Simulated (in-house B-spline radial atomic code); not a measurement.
Settings and results of a run for Pa2+. Method: scalar-relativistic (X2C) BP86, spin-polarised, spherical fractional occupations, Fermi nucleus of rms radius 5.69952 fm. Calculated with a radial B-spline atomic code at the basis-set limit.

Command:
```bash
python run_scf.py task.json out
```
Settings (nuclear radius in fm, mass in u):
```
Z                91
configuration    [Rn] 5f2 6d1
hamiltonian      x2c
method           b88,p86
spin_polarised   True
nucleus          fermi
rms_radius       5.69952
atomic_mass      231.03588
speed_of_light   137.035999084
```

Output (hartree, bohr):
```
 radial grid: 80 intervals, B-splines of order 8, outer radius 60 bohr

 iter        energy (Eh)    residual
    1      -27211.317075    1.35e+00
    2      -27215.349281    2.81e-01
    3      -27217.265541    6.34e-02
    4      -27217.411657    2.00e-02
    5      -27217.422130    9.83e-03
    6      -27217.425277    2.31e-03
    7      -27217.425407    8.73e-04
    8      -27217.425442    1.29e-04
    9      -27217.425442    1.01e-05
   10      -27217.425442    3.17e-07

 total energy                    -27217.42544
 kinetic                           33150.1301
 electron-nucleus                 -70057.3728
 Hartree                           10168.5452
 exchange-correlation               -478.7280

 orbital      occ     eigenvalue          <r>       <r^2>       <1/r>       r_max
 1s up      1.000     -4131.8407    0.0129415 0.000241614     138.519    0.007215
 1s down    1.000     -4131.8408    0.0129415 0.000241614     138.519    0.007215
 2s up      1.000      -769.4322    0.0572544   0.0039574     33.0909     0.04891
 2s down    1.000      -769.4315    0.0572543  0.00395739     33.0909     0.04891
 2p up      3.000      -646.9856    0.0532901  0.00349784      24.415     0.04098
 2p down    3.000      -646.9851      0.05329  0.00349783      24.415     0.04098
 3s up      1.000      -193.9220     0.149612   0.0257765     11.6911      0.1391
 3s down    1.000      -193.9162      0.14961   0.0257759     11.6913      0.1391
 3p up      3.000      -159.6374      0.15306   0.0273021      9.4295      0.1408
 3p down    3.000      -159.6314     0.153058   0.0273014     9.42967      0.1408
 3d up      5.000      -127.1350     0.140165   0.0229753     8.54597      0.1154
 3d down    5.000      -127.1301     0.140162   0.0229744     8.54612      0.1154
 4s up      1.000       -49.3947     0.325886    0.120033     4.90531      0.3103
 4s down    1.000       -49.3906     0.325896    0.120038     4.90499      0.3103
 4p up      3.000       -38.1063     0.349152    0.138609     4.10436      0.3296
 4p down    3.000       -38.1028     0.349157     0.13861     4.10416      0.3296
 4d up      5.000       -25.9273     0.364376    0.152911     3.64474      0.3342
 4d down    5.000       -25.9235     0.364368    0.152897     3.64466      0.3342
 5s up      1.000       -11.2449     0.683391    0.522162     2.13081      0.6478
 5s down    1.000       -11.2243     0.682804     0.52126     2.13329      0.6475
 5p up      3.000        -7.7598     0.766187    0.658982     1.78728      0.7166
 5p down    3.000        -7.7326     0.765286     0.65744     1.78996      0.7161
 4f up      7.000       -13.2611     0.362574    0.154194     3.28472       0.291
 4f down    7.000       -13.2552     0.362532    0.154139     3.28482       0.291
 5d up      5.000        -3.8959     0.908689    0.938241      1.4575       0.817
 5d down    5.000        -3.8603     0.907082     0.93498     1.46067      0.8159
 6s up      1.000        -2.1613      1.51252     2.55418    0.887437       1.387
 6s down    1.000        -2.1141      1.51188     2.55202    0.887683       1.386
 6p up      3.000        -1.3221      1.84427     3.81659    0.701538       1.648
 6p down    3.000        -1.2750      1.84455     3.81927    0.701405       1.647
 5f up      2.000        -0.5743      1.54146     2.93198    0.869249       1.114
 6d up      1.000        -0.5335      2.76743     8.71629    0.455721       2.343
```

Time taken, with all properties: 0.42 s on 1 thread of Arm Neoverse V2, on a shared host.

One-electron X2C: radii and densities carry no picture-change correction, so inner-shell <1/r> comes out high (for 1s by about 2 % at Z = 33, 5 % at 54, 10 % at 75, 30 % at 118) and <r> low.
